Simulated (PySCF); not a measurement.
Several species in one continuum solvent.

Level: PBE0/pcSseg-1 in PySCF, non-relativistic, each on one gas-phase PBE0-D3(BJ)/def2-SVP geometry that isn't relaxed in the solvent. The solvent is an IEF-PCM continuum (van der Waals radii × 1.2). The model holds no explicit solvent molecules, cavitation or dispersion.

Problem. Order them by E(solvent) − E(gas) in chloroform (ε = 4.711), most negative first (kcal/mol).
A. `[CH3:1][C@@H:2]1[CH2:3]/[C:4]1=[CH:5]/[B:6]([OH:7])[OH:8]` with C5–B6–O7–H 180°, C5–B6–O8–H 0°
B. `[CH2:1]=[C:2]=[CH:3][B:4]([O:5][CH3:6])[O:7][CH3:8]` with C2–C3–B4–O5 -179°, C3–B4–O5–C6 0°, C3–B4–O7–C8 -179°
C. `[OH:1][B:2]([OH:3])[C@@H:4]1[CH2:5][C@@H:6]2[CH2:7][C@H:8]12` with H–O1–B2–O3 0°, O1–B2–O3–H 179°, O1–B2–C4–C5 3°
D. `[CH2:1]=[CH:2][CH2:3]/[CH:4]=[CH:5]/[B:6]([OH:7])[OH:8]` with C1–C2–C3–C4 -120°, C2–C3–C4–C5 123°, C5–B6–O7–H 0°, C5–B6–O8–H 178°
E. `Cc1pc([SiH3])c[p-]1`

Solution. E (-37.6), D (-5.8), A (-5.0), C (-4.7), B (-3.6).

| SMILES | charge | ΔE (kcal/mol) | polarisation term (kcal/mol) | HOMO shift (eV) | dipole gas (D) | dipole solvent (D) | atoms |
| --- | --- | --- | --- | --- | --- | --- | --- |
| Cc1pc([SiH3])c[p-]1 | -1 | -37.6 | -38.5 | -3.26 | – | – | 14 |
| C=CC/C=C/B(O)O | 0 | -5.8 | -6.1 | -0.01 | 1.16 | 1.41 | 17 |
| C[C@@H]1C/C1=C/B(O)O | 0 | -5.0 | -5.3 | -0.05 | 0.83 | 1.05 | 17 |
| OB(O)[C@@H]1C[C@@H]2C[C@@H]21 | 0 | -4.7 | -5.0 | +0.02 | 1.57 | 1.97 | 17 |
| C=C=CB(OC)OC | 0 | -3.6 | -3.9 | -0.13 | 1.29 | 1.53 | 17 |

The ion comes first with 37.6 kcal/mol, the neutral species gain 5.8 at most. The polarisation term is half the interaction of the solute with the induced surface charges. No dipole is given for ions, as it depends on the origin.

Time and hardware: 10 timed runs behind this (PBE0/pcSseg-1 NMR shielding; inputs of 14 to 17 atoms) took 21 to 57 s of wall time each (median 31 s), on one thread of various Arm Neoverse processors. The hosts were shared with other jobs.
